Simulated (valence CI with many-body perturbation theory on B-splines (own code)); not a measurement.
**Rg96+: calculated level list**

Calculated by valence CI with perturbative core correlation (CI+MBPT): five valence electrons over a frozen Dirac-Fock core [Ne], a basis of 9 s, 9 p, 8 d, 6 f, 3 g, 1 h functions for each j, with the one-electron correlation potential Σ1, the two-electron term Σ2, the three-electron term Σ3, Breit, model QED; selected CI, second order for the rest, scaled by the run's own slope (own B-spline code, finite nucleus).

No measured spectrum was set against this ion. As an estimate, large intervals hold to a few tenths of a per cent, small ones and those within an open d or f shell to about a per cent. Among the levels kept, up to 1500 cm⁻¹ of a level comes from second order outside the variational space, and about a tenth of that is noise between levels of different J, which matters for small intervals. The start configuration was taken from a lighter ion of the sequence.

Levels 1 to 34 of 34, with energies above the lowest level, (3s^2 3p1/2^2 3p3/2) J=3/2. "Leading %" is the weight of the configuration and term that name the level; weights of strongly mixed levels are sums over their largest components and can fall short, so below about 35 % the name and the second component can differ from the true leading terms, or belong to a minority configuration. In the jj column 3d3/2^4 stands for four electrons in 3d with j = 3/2. Lifetimes count E1, E2, E3, M1 and M2 decay at the calculated energies, and are blank where another channel may lead or the interval is too uncertain; long ones can be off by a factor of two.

| No. | Configuration | Term | J | E (eV) | Leading % | g | Second component | Lifetime | Leading jj |
| --- | --- | --- | --- | --- | --- | --- | --- | --- | --- |
| 1 | 3s²3p³ | ²P° | 3/2 | 0.0 | 50 | 1.304 | 28 % 3s²3p³ ²D° |  | 3s^2 3p1/2^2 3p3/2 (100 %) |
| 2 | 3s²3p²3d | ²D | 3/2 | 391.3 | 44 | 0.764 | 32 % 3s²3p²3d ⁴F | 30.2 ps | 3s^2 3p1/2^2 3d3/2 (100 %) |
| 3 | 3s²3p²3d | ²D | 5/2 | 937.3 | 37 | 1.170 | 18 % 3s²3p²3d ⁴D | 325 fs | 3s^2 3p1/2^2 3d5/2 (100 %) |
| 4 | 3s²3p³ | ⁴S° | 3/2 | 2809.4 | 55 | 1.438 | 44 % 3s²3p³ ²D° | 5.47 ps | 3s^2 3p1/2 3p3/2^2 (100 %) |
| 5 | 3s²3p³ | ²D° | 5/2 | 2825.4 | 100 | 1.163 |  | 8.20 ps | 3s^2 3p1/2 3p3/2^2 (100 %) |
| 6 | 3s²3p³ | ²P° | 1/2 | 2853.1 | 100 | 0.614 |  | 8.51 ps | 3s^2 3p1/2 3p3/2^2 (100 %) |
| 7 | 3s3p⁴ | ⁴P | 5/2 | 3146.5 | 62 | 1.407 | 30 % 3s3p⁴ ²D | 62.3 fs | 3s 3p1/2^2 3p3/2^2 (92 %) |
| 8 | 3s²3p²3d | ⁴F | 3/2 | 3179.2 | 23 | 1.070 | 20 % 3s3p⁴ ²P | 67.3 fs | 3s^2 3p1/2 3p3/2 3d3/2 (62 %) |
| 9 | 3s²3p²3d | ⁴F | 5/2 | 3191.0 | 47 | 0.953 | 41 % 3s²3p²3d ²F | 6.02 ps | 3s^2 3p1/2 3p3/2 3d3/2 (97 %) |
| 10 | 3s²3p²3d | ⁴D | 1/2 | 3192.8 | 34 | 1.115 | 30 % 3s3p⁴ ²S | 59.8 fs | 3s^2 3p1/2 3p3/2 3d3/2 (54 %) |
| 11 | 3s²3p²3d | ⁴D | 1/2 | 3201.9 | 45 | 0.988 | 21 % 3s3p⁴ ²S | 194 fs | 3s^2 3p1/2 3p3/2 3d3/2 (68 %) |
| 12 | 3s²3p²3d | ⁴D | 3/2 | 3203.6 | 23 | 0.937 | 22 % 3s²3p²3d ²D | 54.2 fs | 3s^2 3p1/2 3p3/2 3d3/2 (75 %) |
| 13 | 3s²3p²3d | ²G | 7/2 | 3208.6 | 58 | 0.979 | 25 % 3s²3p²3d ²F | 41.4 ps | 3s^2 3p1/2 3p3/2 3d3/2 (100 %) |
| 14 | 3s²3p²3d | ²D | 5/2 | 3269.1 | 37 | 1.118 | 24 % 3s²3p²3d ²F | 5.96 fs | 3s^2 3p1/2 3p3/2 3d3/2 (95 %) |
| 15 | 3s²3p²3d | ²P | 1/2 | 3295.5 | 31 | 1.662 | 25 % 3s²3p²3d ⁴P | 3.97 fs | 3s^2 3p1/2 3p3/2 3d3/2 (78 %) |
| 16 | 3s²3p²3d | ²D | 3/2 | 3303.7 | 23 | 1.175 | 21 % 3s3p⁴ ²P | 2.64 fs | 3s^2 3p1/2 3p3/2 3d3/2 (62 %) |
| 17 | 3s3p³3d | ⁴D° | 5/2 | 3531.9 | 28 | 1.205 | 15 % 3s3p³3d ⁶D° | 1.52 ps | 3s 3p1/2^2 3p3/2 3d3/2 (97 %) |
| 18 | 3s3p³3d | ⁴D° | 3/2 | 3534.3 | 29 | 1.171 | 17 % 3s3p³3d ⁶D° | 283 fs | 3s 3p1/2^2 3p3/2 3d3/2 (97 %) |
| 19 | 3s3p³3d | ⁴P° | 1/2 | 3540.6 | 47 | 2.194 | 23 % 3s3p³3d ⁶D° | 1.48 ps | 3s 3p1/2^2 3p3/2 3d3/2 (99 %) |
| 20 | 3s3p³3d | ²F° | 7/2 | 3551.2 | 28 | 1.177 | 21 % 3s3p³3d ⁴F° | 2.65 ps | 3s 3p1/2^2 3p3/2 3d3/2 (99 %) |
| 21 | 3s3p³3d | ²D° | 3/2 | 3575.3 | 20 | 1.008 | 11 % 3s3p³3d ⁴D° | 50.8 fs | 3s 3p1/2^2 3p3/2 3d3/2 (80 %) |
| 22 | 3s²3p3d² | ⁴G° | 5/2 | 3576.6 | 31 | 0.789 | 24 % 3s²3p3d² ²F° | 93.6 fs | 3s^2 3p1/2 3d3/2^2 (62 %) |
| 23 | 3s3p³3d | ⁴D° | 1/2 | 3597.2 | 36 | 0.531 | 25 % 3s3p³3d ²P° | 20.3 fs | 3s 3p1/2^2 3p3/2 3d3/2 (78 %) |
| 24 | 3s3p³3d | ²F° | 5/2 | 3623.7 | 19 | 0.859 | 18 % 3s²3p3d² ⁴G° | 5.22 fs | 3s 3p1/2^2 3p3/2 3d3/2 (65 %) |
| 25 | 3s²3p3d² | ²P° | 1/2 | 3691.4 | 40 | 0.615 | 28 % 3s²3p3d² ⁴D° | 4.15 fs | 3s^2 3p1/2 3d3/2^2 (78 %) |
| 26 | 3s²3p3d² | ²D° | 3/2 | 3703.3 | 33 | 0.803 | 24 % 3s²3p3d² ⁴F° | 2.68 fs | 3s^2 3p1/2 3d3/2^2 (77 %) |
| 27 | 3s²3p²3d | ⁴D | 7/2 | 3714.7 | 49 | 1.285 | 36 % 3s²3p²3d ⁴F | 8.83 ps | 3s^2 3p1/2 3p3/2 3d5/2 (100 %) |
| 28 | 3s²3p²3d | ²G | 9/2 | 3733.0 | 66 | 1.153 | 34 % 3s²3p²3d ⁴F | 65.1 ps | 3s^2 3p1/2 3p3/2 3d5/2 (100 %) |
| 29 | 3s²3p²3d | ²P | 3/2 | 3738.3 | 49 | 1.294 | 22 % 3s²3p²3d ⁴P | 392 fs | 3s^2 3p1/2 3p3/2 3d5/2 (100 %) |
| 30 | 3s²3p²3d | ²F | 5/2 | 3744.2 | 41 | 1.077 | 24 % 3s²3p²3d ²D | 447 fs | 3s^2 3p1/2 3p3/2 3d5/2 (100 %) |
| 31 | 3s²3p²3d | ⁴P | 5/2 | 3767.7 | 42 | 1.281 | 38 % 3s²3p²3d ²D | 168 fs | 3s^2 3p1/2 3p3/2 3d5/2 (99 %) |
| 32 | 3s²3p²3d | ²F | 7/2 | 3775.3 | 70 | 1.118 | 17 % 3s²3p²3d ⁴F | 193 fs | 3s^2 3p1/2 3p3/2 3d5/2 (100 %) |
| 33 | 3s²3p²3d | ²D | 3/2 | 3791.2 | 59 | 0.919 | 23 % 3s²3p²3d ²P | 273 fs | 3s^2 3p1/2 3p3/2 3d5/2 (100 %) |
| 34 | 3s²3p²3d | ²P | 1/2 | 3794.3 | 54 | 1.212 | 39 % 3s²3p²3d ²S | 223 fs | 3s^2 3p1/2 3p3/2 3d5/2 (99 %) |

The ionisation energy to 3s²3p² ³P0 of the next ion comes out as 15790 eV. All 34 levels together are meant to be complete up to 3918.5 eV.

Cost: the calculation behind this took 62 s of wall time on one thread of Arm Neoverse N1. The host was shared with other jobs, which can slow a run.
